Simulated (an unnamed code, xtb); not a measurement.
One start, two levels: HfF2(OH)2, start shape: trigonal monopyramidal, O at the apex.

```xyz
7

Hf    -0.2530    -0.7801    -0.4042
O      0.4865     0.7876     1.2459
H      0.6596     0.4093     2.1222
O     -0.3793     0.9805    -2.0203
H     -0.1293     1.8579    -1.6909
F     -2.0869    -1.2838     0.8962
F      1.7024    -1.9713    -0.1489
```
Charge 0, spin multiplicity 1.

With GFN2-xTB in xtb 6.7.1 the first stationary point (probably a shallow saddle point (44i cm⁻¹; another run reaches a lower structure with the same bonds); Cs, probably held by the symmetry of the start; one Hf–O–H unit is bent so far that Hf1–H3 counts as a bond by distance, while O2–H3 stays intact at 0.97 Å) lies 75.3 kcal/mol below the start; after following the imaginary mode down by a further 0.10 kcal/mol, it reaches a minimum with the same bonds: Hf keeps its two O and two F ligands and is five-coordinate only if the H of the bent hydroxyl group is counted; point group C1.

Task: What does B3LYP (VWN5)/def2-TZVP with def2 ECPs, restricted in the unnamed code give from the same start?

Result: A different structure: the first stationary point (minimum) lies 140.2 kcal/mol below the start; the intended bonds are there, in a shape that is tetrahedral; point group C2v.
Distances (Å): Hf1–O2 1.923, Hf1–O4 1.923, Hf1–F6 1.927, Hf1–F7 1.927, O2–H3 0.954, O4–H5 0.954; angles (°): O2–Hf1–O4 112.4, O2–Hf1–F6 109.0, O2–Hf1–F7 109.0, O4–Hf1–F6 109.0, O4–Hf1–F7 109.0, F6–Hf1–F7 108.2, Hf1–O2–H3 172.9, Hf1–O4–H5 172.8. Spin–orbit coupling is left out, which matters for heavy atoms. Bonds are judged by distance (1.2 times the sum of covalent radii, 1.32 for bridging hydrogen, 1.5 where pieces are held stiffly; atoms across a flat four-ring of two O, N, S or halogen bridges, and doubly bridged s-block atoms, are not joined).
